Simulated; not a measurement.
Born–Oppenheimer molecular dynamics of BBrH$_{4}$O (7 atoms, charge 0, multiplicity 1). It starts at the highest image of a converged band. Of that band: The profile has 2 maxima (images 2, 5) with wells between them (image 3): this band takes more than one step, which may be the mechanism or a detour left from its start path. A vibrational analysis at the climbing image gives one clearly imaginary mode, 907i cm⁻¹: a first-order saddle point.

These are results of RKS PBE0/def2-SVP, not measurements.

* ensemble: NVE (velocity Verlet)
* time step: 0.5 fs
* steps asked: 200
* starting velocities drawn for: 300 K
* seed: 10263

First frame:

```xyz
7
Properties=species:S:1:pos:R:3
B 0.051 -0.325 -0.081
H 0.113 -0.168 1.132
O 1.182 -0.548 -0.773
H 1.633 -1.351 -1.022
H -1.018 -0.216 -0.648
Br -0.103 3.083 1.623
H 0.000 1.657 1.589
```

Q: What does the run give?

A: The run went to its last step.

```json
{"steps done": "200", "time covered": "100 fs", "mean temperature over the second half": "720 K", "spread of the potential energy over the second half": "21.4 meV per atom", "mean potential energy of the second half above the start": "-38.7 meV per atom"}
```

The conserved energy stayed within 0.27 meV per atom of its start (net change 0.019 meV per atom), so the integration is sound. The kinetic energy rose, since the run started high on the potential surface and went downhill. It ends in pieces (BH3O + BrH), so much of that is their flight and rotation, not heat. A run of 0.1 ps of so small a system gives no equilibrium averages. The orbitals stay closed-shell, which can raise the energy where a bond breaks towards radicals; this wasn't checked here.

Q: What happens to the structure?

A: Between its relaxed ends the band would form B1–Br6, H2–H7 and break B1–H2, Br6–H7. These pairs go: B1–Br6 3.81 → 4.19 Å, H2–H7 1.89 → 3.70 Å, B1–H2 1.22 → 1.19 Å, Br6–H7 1.43 → 1.40 Å. In the last frame they stand as before the step (other bonds may differ from the relaxed reactants and products). It ends as BH3O + BrH. Pairs count as bonded within 1.25 times the sum of covalent radii (0.12 Å more for H–H). Another seed would give other details.

Q: How do temperature and energy run in time?

A: 
```csv
time (fs),T (K),potential energy less start (eV),conserved less start (meV/atom)
0,300,0.000,0.00
3,123,0.116,0.19
6,185,0.075,0.12
9,184,0.076,0.10
12,254,0.031,0.10
15,407,-0.068,0.11
18,527,-0.146,0.20
21,970,-0.433,-0.05
24,937,-0.411,0.16
27,907,-0.393,-0.04
30,479,-0.114,0.19
33,454,-0.099,0.06
36,368,-0.043,0.17
39,516,-0.140,0.02
42,549,-0.160,0.13
45,725,-0.274,0.14
48,1037,-0.476,0.00
51,974,-0.435,0.04
54,636,-0.217,0.07
57,255,0.030,0.23
60,484,-0.119,0.06
63,779,-0.309,0.10
66,993,-0.448,-0.01
69,790,-0.316,0.13
72,760,-0.297,0.07
75,719,-0.270,0.13
78,725,-0.275,0.02
81,494,-0.124,0.10
84,352,-0.032,0.18
87,597,-0.191,0.09
90,960,-0.426,0.06
93,1163,-0.558,-0.04
96,861,-0.361,0.15
99,737,-0.282,0.01
```

Run time: 4.9 min on 1 thread of Intel(R) Xeon(R) 6975P-C (Granite Rapids), on a shared host, peak memory 0.19 GiB.
